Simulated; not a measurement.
Correlation energies from several functionals, in hartree. Species: Cs [Xe] 6s1; Ce4+ [Xe]; Sg13+ [Rn] 5f7; Lu+ [Xe] 4f14 6s2; At2+ [Hg] 6p3. All-electron calculation, non-relativistic Kohn-Sham, exchange-only PBE, spin-polarised, spherical densities, point nucleus. Program: a radial shooting solver on a logarithmic mesh with Libxc functionals. Every spin shell is full or empty, so the densities are truly spherical. Functionals are evaluated on that one density, not self-consistently.

functional       Cs     Ce4+    Sg13+      Lu+     At2+
PW92        -5.2557  -5.4011  -10.555  -7.1814  -8.7615
VWN5        -5.2780  -5.4240  -10.595  -7.2113  -8.7972
Chachiyo    -5.1884  -5.3349  -10.450  -7.0999  -8.6672
PBE         -2.9533  -3.0227  -6.2185  -4.1634  -5.1626
PBEsol      -3.3384  -3.4145  -6.9368  -4.6763  -5.7757
P86         -3.3541  -3.4316  -6.9936  -4.6947  -5.8011
PW91        -3.1886  -3.2696  -6.6867  -4.4760  -5.5401
AM05        -4.9020  -5.0442  -10.004  -6.7461  -8.2678
TPSS        -2.9537  -3.0245  -6.2167  -4.1641  -5.1582
revTPSS     -2.9893  -3.0567  -6.2540  -4.2034  -5.2001
SCAN        -2.9508  -3.0143  -6.2698  -4.2329  -5.1905
Tao-Mo      -2.8546  -2.9273  -6.1093  -4.0651  -5.0489

Run times: 5 timed runs behind this took 0.31 to 0.43 s of wall time each (median 0.42 s), on one thread (processor not recorded).
